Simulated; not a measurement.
**Nudged elastic band run: AsH₂OS, charge -1**

Input:

```yaml
crystal:
  periodic: [false, false, false]
  atoms:
    - { symbol: O, position_ang: [-0.69772, -1.165798, 0.063816] }
    - { symbol: As, position_ang: [0.837397, -0.189633, -0.376065] }
    - { symbol: S, position_ang: [0.006382, 1.733499, -0.93535] }
    - { symbol: H, position_ang: [-1.372812, -0.475189, 0.126251] }
    - { symbol: H, position_ang: [1.226763, 0.097122, 1.121348] }
total_charge: -1
basis:
  gaussian: { orbitals: def2-TZVP }
hamiltonian:
  xc: b3lyp
neb:
  order_check: false
  images: 7
  f_tol: 0.05
  max_iterations: 60
  final_atoms:
    - { symbol: O, position_ang: [-0.88671156, -0.92191879, 0.46364034] }
    - { symbol: As, position_ang: [0.31418455, 0.48840243, 0.73639348] }
    - { symbol: S, position_ang: [0.07524805, 1.64276961, -1.08361525] }
    - { symbol: H, position_ang: [-1.08477826, -0.84416541, -0.48028666] }
    - { symbol: H, position_ang: [1.58206722, -0.36508684, 0.36386809] }
  initial_path:
    images:
      - { positions_ang: [[-0.69772, -1.165798, 0.063816], [0.837397, -0.189633, -0.376065], [0.006382, 1.733499, -0.93535], [-1.372812, -0.475189, 0.126251], [1.226763, 0.097122, 1.121348]] }
      - { positions_ang: [[-0.68196978, -1.14239108, 0.0436519], [0.7818824, -0.06455448, -0.26940743], [0.00055516, 1.73832537, -1.04125648], [-1.39547736, -0.51331142, 0.13606518], [1.29501958, -0.01806738, 1.13094684]] }
      - { positions_ang: [[-0.66621956, -1.11898416, 0.02348779], [0.72636779, 0.06052404, -0.16274986], [-0.00527168, 1.74315174, -1.14716297], [-1.41814271, -0.55143384, 0.14587936], [1.36327616, -0.13325677, 1.14054567]] }
      - { positions_ang: [[-0.65046934, -1.09557725, 0.00332369], [0.67085319, 0.18560255, -0.05609228], [-0.01109852, 1.7479781, -1.25306945], [-1.44080807, -0.58955626, 0.15569353], [1.43153274, -0.24844615, 1.15014451]] }
      - { positions_ang: [[-0.63471912, -1.07217033, -0.01684041], [0.61533858, 0.31068107, 0.05056529], [-0.01692537, 1.75280447, -1.35897593], [-1.46347342, -0.62767868, 0.16550771], [1.49978932, -0.36363553, 1.15974334]] }
      - { positions_ang: [[-0.69771723, -1.03460744, 0.10327978], [0.54005008, 0.35511141, 0.22202234], [0.00611799, 1.72529576, -1.29013576], [-1.36879963, -0.68180036, 0.00405912], [1.5203588, -0.36399836, 0.96077453]] }
      - { positions_ang: [[-0.76071534, -0.99704456, 0.22339997], [0.46476157, 0.39954175, 0.39347938], [0.02916134, 1.69778704, -1.22129559], [-1.27412584, -0.73592204, -0.15738947], [1.54092827, -0.36436119, 0.76180572]] }
      - { positions_ang: [[-0.82371345, -0.95948168, 0.34352015], [0.38947306, 0.44397209, 0.56493643], [0.05220469, 1.67027832, -1.15245542], [-1.17945205, -0.79004373, -0.31883807], [1.56149775, -0.36472401, 0.5628369]] }
      - { positions_ang: [[-0.88671156, -0.92191879, 0.46364034], [0.31418455, 0.48840243, 0.73639348], [0.07524805, 1.64276961, -1.08361525], [-1.08477826, -0.84416541, -0.48028666], [1.58206722, -0.36508684, 0.36386809]] }
```

Run as:

```bash
$ dft run input.yaml --threads 2 --pin off --max-ram 3072MiB --backend cpu --events-out ev --progress --plain --runs-dir out
```

Output, in part (warnings, iteration lines, the closing report on the highest movable image, with atoms numbered from 0; the dipole of an ion depends on the origin):

```
NEB end point (image 0): max|allowed force component| = 6.033e-3 eV/Å (the criterion of neb.relax_end_points is 1.000e-2)
NEB end point (image 8): max|allowed force component| = 7.798e-3 eV/Å (the criterion of neb.relax_end_points is 1.000e-2)
NEB iter   1: max|band force component| = 3.044e1 eV/Å  barrier→ = 5.3216 eV  barrier← = 5.3216 eV  Δτ_max = 0.2000 Å  (276 SCF iters)
NEB iter   2: max|band force component| = 2.621e0 eV/Å  barrier→ = 2.3996 eV  barrier← = 2.3996 eV  Δτ_max = 0.1995 Å  (265 SCF iters)
NEB iter   3: max|band force component| = 1.916e0 eV/Å  barrier→ = 2.6305 eV  barrier← = 2.6305 eV  Δτ_max = 0.1961 Å  (252 SCF iters)
NEB iter   4: max|band force component| = 1.175e0 eV/Å  barrier→ = 2.6840 eV  barrier← = 2.6840 eV  Δτ_max = 0.0957 Å  (244 SCF iters)
NEB iter   5: max|band force component| = 8.162e-1 eV/Å  barrier→ = 2.6594 eV  barrier← = 2.6594 eV  Δτ_max = 0.0389 Å  (230 SCF iters)
NEB iter   6: max|band force component| = 3.815e-1 eV/Å  barrier→ = 2.6522 eV  barrier← = 2.6522 eV  CI = image 3  Δτ_max = 0.1416 Å  (236 SCF iters)
NEB iter   7: max|band force component| = 1.695e-1 eV/Å  barrier→ = 2.6548 eV  barrier← = 2.6548 eV  CI = image 3  Δτ_max = 0.0636 Å  (227 SCF iters)
NEB iter   8: max|band force component| = 5.484e-2 eV/Å  barrier→ = 2.6494 eV  barrier← = 2.6494 eV  CI = image 3  Δτ_max = 0.0104 Å  (230 SCF iters)
NEB iter   9: max|band force component| = 1.385e-2 eV/Å  barrier→ = 2.6492 eV  barrier← = 2.6492 eV  CI = image 3  Δτ_max = 0.0000 Å  (612 SCF iters)
Total energy: -73758.74185948 eV, -2710.5837678651 hartree
Atom 0 at    -0.731209    -1.178189    -0.103688 Å, force    -0.011849     0.007674     0.010275 eV/Å
Atom 1 at     0.471914     0.230448    -0.014628 Å, force     0.011339     0.013242    -0.002128 eV/Å
Atom 2 at     0.327904     1.958591    -1.328265 Å, force    -0.002450    -0.002665    -0.001477 eV/Å
Atom 3 at    -1.497881    -0.866395     0.384763 Å, force     0.005290    -0.011564    -0.007657 eV/Å
Atom 4 at     1.429280    -0.144454     1.061818 Å, force    -0.002330    -0.006687     0.000988 eV/Å
Dipole moment:    -0.122475    -0.403822     0.578799 e Å
```

The forces met the threshold. Neighbouring images differ by up to 1.8 eV, so the band resolves the path poorly. A vibrational analysis at the climbing image gives one clearly imaginary mode, 1165i cm⁻¹: a first-order saddle point. Limits of this set-up: an anion without diffuse functions.

Final band (atoms are numbered from 1 in the order of the input):

| image | path coordinate (Å) | energy (kJ/mol) | height of As2 over the plane of its neighbours (Å) |
| --- | --- | --- | --- |
| 0 | 0.00 | 0.0 | -0.88 |
| 1 | 0.43 | 8.9 | -0.79 |
| 2 | 0.86 | 86.2 | -0.48 |
| 3 | 1.28 | 255.6 | 0.01 |
| 4 | 1.73 | 88.1 | 0.51 |
| 5 | 2.18 | 18.9 | 0.84 |
| 6 | 2.63 | 13.6 | 0.87 |
| 7 | 3.08 | 6.8 | 0.88 |
| 8 | 3.53 | 0.0 | 0.88 |

Time of the run: 2.4 min on 2 threads of AMD EPYC 7B13 (Zen 3), on a shared host, peak memory 0.31 GiB.
